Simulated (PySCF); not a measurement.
## How methods differ on the ionisation energy of Pa

Pa [Rn] 5f2 6d1 7s2 (high-spin determinant) → Pa⁺ [Rn] 5f2 7s2 (high-spin determinant), as a difference of total energies. All numbers are calculated (PySCF 2.14, the spin-free X2C one-electron Hamiltonian (Gaussian nucleus), in cc-pVDZ-X2C (9s8p6d4f1g, 100 functions)). Correlated levels: valence: [Xe] 4f14 5d10 frozen; valence and next inner shell: [Kr] 4d10 4f14 frozen. The calculations carry no spin-orbit coupling.

```json
{"method": "UHF", "ionisation energy (eV)": "5.104"}
{"method": "LDA", "ionisation energy (eV)": "6.022"}
{"method": "PBE", "ionisation energy (eV)": "5.963"}
{"method": "PBE0", "ionisation energy (eV)": "5.916"}
{"method": "r2SCAN", "ionisation energy (eV)": "6.151"}
{"method": "MP2 (valence)", "ionisation energy (eV)": "5.573"}
{"method": "SCS-MP2 (valence)", "ionisation energy (eV)": "5.452"}
{"method": "MP2 (valence and next inner shell)", "ionisation energy (eV)": "5.546"}
{"method": "SCS-MP2 (valence and next inner shell)", "ionisation energy (eV)": "5.432"}
```

How much does correlation contribute at MP2 (valence and next inner shell)?

5.546 − (5.104) = 0.442 eV, measured against UHF.

A first-order spin-orbit estimate (lowest level to lowest level, LS coupling) adds 0.192 eV.

Errors of the correlated levels include the incompleteness of this basis and the frozen core.

MP2 underrates the near-degeneracy of ns² with np² in the lower species.

One determinant can mix LS terms or lose the atom's symmetry, so its energy needn't be that of a pure term.

For comparison: 5.89 ± 0.12 eV (semi-empirical (NIST evaluation); NIST Atomic Spectra Database, ionization energies).
